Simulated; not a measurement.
He+, 1 electrons, occupied as 1s1.

Method: non-relativistic Kohn-Sham, BLYP, spin-polarised, spherical densities, point nucleus; open shells are filled with parallel spins first; computed with a radial shooting solver on a logarithmic mesh with Libxc functionals.

Energy parts (hartree):
total: -1.99513
kinetic: 1.99513
electron-nucleus: -3.99448
Hartree: 0.62006
exchange-correlation: -0.61585

Orbitals (lengths in bohr, moments of r in powers of bohr; r(max) is where P^2 peaks):
orbital  occ.  eigenvalue (hartree)     <r>  r(max)
1s up       1              -1.53956  0.7590  0.4951

The highest occupied level is 1s up at -41.894 eV. Summed over all electrons, <r^2> = 0.7757 bohr^2, which gives a Langevin (diamagnetic) susceptibility term of -0.614 x 10^-6 cm^3/mol. Virial ratio -V/T = 2.00000. For comparison, the ionisation energy in NIST's Atomic Spectra Database is 54.418 eV (theoretical). In exact Kohn-Sham theory the highest level is minus the ionisation energy, but local and semilocal functionals leave it too shallow, through self-interaction and a potential that decays too fast; potentials with the right tail come closer. The density falls to 0.001 e/bohr^3 at r = 1.99 bohr. The electron density at the nucleus is 2.615 e/bohr^3.

Run time: the run behind this took 0.03 s of wall time on one thread (processor not recorded).
